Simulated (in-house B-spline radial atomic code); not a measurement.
**Ionising Rf⁴⁺ with different functionals**

Computed with an all-electron radial atomic-structure program (B-spline basis): scalar-relativistic (spin-free X2C) Hamiltonian, Fermi nucleus of rms radius 5.95324 fm, spin-polarised at highest spin, spherical fractional occupations for the functionals, and exact exchange of hybrids averaged over the configuration. The ionisation energy is the difference of two self-consistent energies, [Rn] 5f14 → [Rn] 5f13, without Breit or QED terms; ε is the level of the shell that loses the electron (its least bound occupied spin orbital). There is no spin-orbit coupling in this Hamiltonian.

```csv
method,rung,ΔSCF (eV),-ε(5f) (eV)
PBE0,global hybrid,64.92,58.80
B3LYP,global hybrid,?,?
TPSSh,global hybrid,65.03,57.01
BHandHLYP,global hybrid,64.35,61.43
r2SCAN0,global hybrid,65.15,59.06
B97-1,global hybrid,64.89,58.25
HSE06,range-separated hybrid,64.89,58.35
wB97X,range-separated hybrid,64.69,61.04
CAM-B3LYP,range-separated hybrid,?,?
LC-wPBE,range-separated hybrid,64.91,61.15
```

**Question.** What does B3LYP give?

**Answer.** ΔSCF 64.93 eV, and -ε(5f) = 58.18 eV.

**Question.** What does CAM-B3LYP give?

**Answer.** ΔSCF 64.81 eV, and -ε(5f) = 60.11 eV.

**Question.** Among the functionals, which spreads more, the ΔSCF values or the orbital energies?

**Answer.** The orbital energies: ΔSCF values span about 0.79 eV and the orbital energies 4.43 eV; here energy differences depend much less on the functional than eigenvalues do.

**Question.** How do they compare with the NIST value?

**Answer.** NIST lists 64 eV ± 1.9 (tabulated theory, ground level to ground level). Errors run from +0.35 to +1.15 eV; all lie within about twice that uncertainty, so the table can't rank the methods.

Timing: 10 timed runs behind this needed 1.2 to 8.7 s of wall time each (median 1.7 s), on one thread (processor not recorded).
